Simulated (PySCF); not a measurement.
Species: C₇H₈O₂.
Cartesian coordinates in Å at the GFN2-xTB level; atoms count from 1:
```xyz
17
C7H8O2 angstrom
C     -1.122    2.326   -3.404
C     -0.275    1.691   -2.596
C     -0.689    0.907   -1.464
C      0.165    0.265   -0.647
C     -0.255   -0.514    0.480
C      0.602   -1.148    1.285
O      0.149   -1.886    2.357
C      1.038   -2.499    3.129
O      2.227   -2.490    3.005
H     -2.188    2.284   -3.248
H     -0.783    2.906   -4.245
H      0.791    1.748   -2.774
H     -1.754    0.846   -1.281
H      1.230    0.325   -0.827
H     -1.315   -0.585    0.678
H      1.676   -1.130    1.159
H      0.495   -3.034    3.926
```

A PySCF run (density fitting, gas phase, GFN2-xTB geometry) gave HOMO -6.88 eV, LUMO -0.46 eV, dipole 1.74 D.

Problem. Which of these levels was it?
A. PBE0/pcSseg-1
B. PBE0/def2-SVPD
C. BHandHLYP/6-311G**
D. LDA/STO-3G
E. OPBE/MINI

Solution. C. It is BHandHLYP/6-311G**. All candidates on this geometry:

```json
{"level and settings": "OPBE/MINI, energy threshold 1e-07 Eh", "kind": "GGA", "basis functions": "53", "SCF cycles": "10", "E (Eh)": "-418.4321", "HOMO (eV)": "-7.59", "LUMO (eV)": "-4.60", "dipole (D)": "0.92"}
{"level and settings": "LDA/STO-3G, energy threshold 1e-06 Eh", "kind": "LDA", "basis functions": "53", "SCF cycles": "10", "E (Eh)": "-412.9273", "HOMO (eV)": "-3.02", "LUMO (eV)": "0.13", "dipole (D)": "0.76"}
{"level and settings": "PBE0/def2-SVPD", "kind": "global hybrid", "basis functions": "250", "SCF cycles": "15", "E (Eh)": "-421.1807", "HOMO (eV)": "-6.29", "LUMO (eV)": "-1.72", "dipole (D)": "1.92"}
{"level and settings": "PBE0/pcSseg-1", "kind": "global hybrid", "basis functions": "193", "SCF cycles": "15", "E (Eh)": "-421.4209", "HOMO (eV)": "-6.26", "LUMO (eV)": "-1.65", "dipole (D)": "1.78"}
{"level and settings": "BHandHLYP/6-311G**, fitting basis def2-universal-jkfit", "kind": "global hybrid", "basis functions": "210", "SCF cycles": "11", "E (Eh)": "-421.8126", "HOMO (eV)": "-6.88", "LUMO (eV)": "-0.46", "dipole (D)": "1.74"}
```

The nearest other candidate, by the summed differences of HOMO and LUMO, is PBE0/pcSseg-1: its HOMO differs by +0.62 eV and its LUMO by -1.19 eV. Cycle counts include a coarse-grid stage where the run had one. All basis functions are spherical, in the Pople sets too.

Wall-clock times with 17 atoms in the input: LDA/STO-3G indirect spin-spin coupling, 5 s; OPBE/MINI indirect spin-spin coupling, 7 s; PBE0/pcSseg-1 NMR shielding, 37 s; BHandHLYP/6-311G** NMR shielding, 38 s; TDDFT PBE0/def2-SVPD, 51 s. They ran on one thread of Intel Xeon Platinum 8488C. The times give a sense of scale, and aren't a controlled comparison. The hosts were shared, so the times are rough.
